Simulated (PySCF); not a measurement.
C3H8AlN, neutral, multiplicity 1. Atoms are numbered in the order given.

```xyz
13

Al    -1.5286     0.4806     0.2622
H     -2.1356    -0.5879     1.2902
H     -2.2023     0.5479    -1.1898
C     -0.7677     2.1523     1.0074
H     -1.5744     2.8316     1.3375
H     -0.1676     2.7106     0.2673
H     -0.1277     1.9701     1.8888
C      2.3827    -1.7767    -0.8803
C      1.1614    -1.0755    -0.5245
N      0.1903    -0.5213    -0.2433
H      3.2548    -1.2264    -0.4963
H      2.4609    -1.8576    -1.9750
H      2.3733    -2.7869    -0.4440
```

Geometry: B3LYP-D3(BJ)/def2-SVP. The structure was generated by enumeration; whether it is a known compound was not checked.

Calculation: PBE0/def2-TZVP run with PySCF.

ESP charges are fitted to the potential on shells at 1.4 to 2.0 van der Waals radii. Atomic charges (e):

| atom | ESP fit | Mulliken | meta-Löwdin | IAO |
|---|---|---|---|---|
| Al1 | 0.73 | 0.26 | 0.40 | 0.62 |
| H2 | -0.32 | -0.15 | -0.18 | -0.24 |
| H3 | -0.32 | -0.15 | -0.18 | -0.24 |
| C4 | -0.63 | -0.62 | -0.66 | -0.81 |
| H5 | … | 0.13 | 0.12 | 0.15 |
| H6 | … | 0.12 | 0.11 | 0.14 |
| H7 | … | 0.12 | 0.11 | 0.14 |
| C8 | … | -0.25 | -0.36 | -0.46 |
| C9 | 0.55 | -0.05 | 0.21 | 0.25 |
| N10 | … | 0.05 | -0.11 | -0.15 |
| H11 | … | 0.19 | 0.18 | 0.21 |
| H12 | … | 0.19 | 0.18 | 0.21 |
| H13 | … | 0.19 | 0.18 | 0.21 |

**Question.** Fill in the missing entries. (An estimate is asked for; the answer gives what the named calculation found.)

**Answer.** 
- H5, ESP fit: 0.12
- H6, ESP fit: 0.10
- H7, ESP fit: 0.10
- C8, ESP fit: -0.70
- N10, ESP fit: -0.38
- H11, ESP fit: 0.25
- H12, ESP fit: 0.25
- H13, ESP fit: 0.25
